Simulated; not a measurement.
A set of 12 reactions (redistribution), with CCSD(T)/CBS values in kJ/mol:

```
                                                                                                 reaction      ΔE
                                             `[OH][SnH]([F])[F]` + `CCBSC` → `C[S][SnH]([F])[F]` + `CCBO`   -76.9
           `O[SiH2]/C=C\[SiH](O)O` + `[SiH3][Se][GeH3]` → `O[SiH2][Se][SiH3]` + `O[SiH](O)/C=[CH]\[GeH3]`     8.6
                                           `N[SiH2]OBF` + `C[S][Cd][OH]` → `O[SiH2]OBF` + `C[S][Cd][NH2]`   -23.6
              `[NH2][SnH2][Cl]` + `[CH3][SnH]([F])[CH2]Cl` → `[NH2][SnH]([F])[Cl]` + `[CH3][SnH2][CH2]Cl`     9.2
                      `[NH2][Zn][CH2]C=O` + `[F][GeH2][SiH2]Cl` → `O=C[CH2][ZnH]` + `N[SiH](Cl)[GeH2][F]`   -42.7
  `[GeH3][SiH2][SiH2][SiH2][GeH3]` + `[SiH3]C1=CC1` → `[GeH3][C]1=CC1` + `[SiH3][SiH2][SiH2][SiH2][GeH3]`    31.7
                        `[CH3][Ga]([CH3])[NH2]` + `CB(F)[SiH2]O` → `[CH3][Ga]([CH3])[F]` + `CB(N)[SiH2]O`   -52.2
                              `[NH2][Zr]([NH2])([Cl])[Cl]` + `OBCl` → `[NH2][Zr]([Cl])([Cl])[Cl]` + `NBO`  -111.7
          `[OH][SnH]([F])[F]` + `[F][In]([Cl])[O][SiH3]` → `[F][SnH]([F])[F]` + `[OH][In]([Cl])[O][SiH3]`     0.8
                                          `CO[SiH2][O][GeH3]` + `CB(O)F` → `O[B](F)[GeH3]` + `CO[SiH2]OC`   154.3
                                          `CO[SiH](C)S` + `[SiH3]C=[Se]` → `CO[SiH](C)[SiH3]` + `SC=[Se]`    86.8
`[GeH3][SiH2][SiH2][SiH2][GeH3]` + `CO[SiH2][SiH3]` → `CO[SiH2][GeH3]` + `[SiH3][SiH2][SiH2][SiH2][GeH3]`     0.5
```

Gas-phase electronic energies from the program, PBE0-D4/def2-TZVP geometries. CBS: MP2 limit from def2 TZ/QZ plus the TZ coupled-cluster correction, frozen cores. This one scheme is used for every species. Double bonds are as drawn, so ΔE can hold a change between cis and trans. DFT in def2-TZVPP. B3LYP here is the variant with VWN-RPA as its local correlation; programs differ in this. def2 core potentials past Kr. For Cd, Ga, Ge, In, Se, Sn, Zr outer-core shells are correlated without core-valence functions, which leaves a few kJ/mol of doubt a bond. Scalar relativity is left out up to krypton. Each species was taken in one conformer, which may not be the lowest.

Question: Give the mean, mean absolute and largest difference (level minus CCSD(T)/CBS, kJ/mol) for: PBE0-D4, B3LYP-D4, ωB97X-V, ωB97M-V, B2PLYP, PBE0, B3LYP, HF/def2-TZVPP, SCS-MP2/def2-TZVPP, CCSD/def2-TZVPP, HF/def2-QZVPP, SCS-MP2/def2-QZVPP, HF/CBS(def2), MP2/CBS(def2). (Estimate.)

Answer: The calculation gave: 
```
             level  mean  mean absolute  largest
           PBE0-D4  -3.7            5.2    -21.4
          B3LYP-D4  -2.5            5.2    -16.4
           ωB97X-V  -1.1            2.8     -7.8
           ωB97M-V  -1.0            2.6    -10.3
            B2PLYP  -0.9            3.0     -9.3
              PBE0  -3.5            5.1    -21.6
             B3LYP  -2.1            5.1    -17.0
     HF/def2-TZVPP   0.9            7.3     18.3
SCS-MP2/def2-TZVPP   0.7            2.4      9.2
   CCSD/def2-TZVPP   0.1            2.0     -4.3
     HF/def2-QZVPP   1.2            7.0     19.6
SCS-MP2/def2-QZVPP   1.0            2.1      9.4
      HF/CBS(def2)   1.3            7.0     19.8
     MP2/CBS(def2)   0.7            2.4      8.7
```

The largest T1 diagnostic in the set is 0.017, for `SC=[Se]` (customary mark 0.02).

CCSD(T)/CBS is a level of theory with its own doubt, and the functionals carry their triple-zeta basis error, so these figures describe this set and don't rank the functionals.

Wall-clock times of runs on species here (5 to 17 atoms): PBE0-D4/def2-TZVPP single point (45 runs), 0.95 to 22 s each on 2 to 4 threads, plus one NVIDIA H100 GPU for 7 of the runs; CCSD(T)/def2-QZVPP single point (3 runs), 6.5 s to 4.8 min each on 2 threads, plus one NVIDIA H100 GPU for 2 of the runs; B97M-V/def2-TZVPP single point (28 runs), 2.3 to 37 s each on 2 to 4 threads, plus one NVIDIA H100 GPU for 2 of the runs; wB97M-V/def2-TZVPP single point (45 runs), 2.8 to 51 s each on 2 to 4 threads, plus one NVIDIA H100 GPU for 7 of the runs; PBE0-D4/def2-TZVP relaxation (44 runs), 7.5 s to 7.8 min each on 2 to 4 threads, plus one NVIDIA H100 GPU for 9 of the runs; PBE0-D4/def2-TZVP vibrational analysis (26 runs), 41 s to 6.9 min each on 2 to 4 threads, plus one NVIDIA H100 GPU for one of the runs. They ran on various AMD EPYC, Arm Neoverse and Intel Xeon processors (where recorded). Some hosts and some GPUs were shared with other jobs. The program was a development build.
